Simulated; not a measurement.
Reaction (ligand exchange at the Si–O bond): `N[SiH2]OCO` + `CCO` → `CCO[SiH2]N` + `OCO`

Isolated molecules relaxed with PBE0-D4/def2-TZVP; ΔE leaves out vibrations. CCSD(T)/CBS is the MP2 limit (def2-TZVPP, def2-QZVPP) plus CCSD(T) − MP2 in def2-TZVPP, frozen cores. This one scheme is used for every species. Functionals use def2-TZVPP. B3LYP here is the variant with VWN-RPA as its local correlation; programs differ in this. One conformer a species, not always the lowest.

```tsv
level	ΔE (kcal/mol)	difference from CCSD(T)/CBS
r2SCAN-D4	-1.9	0.1
r2SCAN	-1.8	0.2
PBE0	-1.9	0.1
B3LYP	-2.0	0.0
HF/def2-TZVPP	-1.9	0.1
MP2/def2-TZVPP	-2.0	0.0
CCSD/def2-TZVPP	-1.9	0.1
HF/def2-QZVPP	-1.9	0.1
MP2/def2-QZVPP	-2.1	-0.1
MP2/CBS(def2)	-2.2	-0.2
CCSD(T)/CBS	-2.0	0
```

Largest T1 diagnostic among the species: 0.011.

CCSD(T)/CBS has its own doubt, a few kJ/mol and more with outer-core shells, so smaller differences from it don't rank the levels.

Wall-clock times of runs on species here: CCSD(T)/def2-TZVPP single point (4 runs), 12 s to 6.5 min each. They ran on 2 to 4 threads of AMD EPYC 7R13 or Arm Neoverse V1 (where recorded). Some shared hosts; development build.
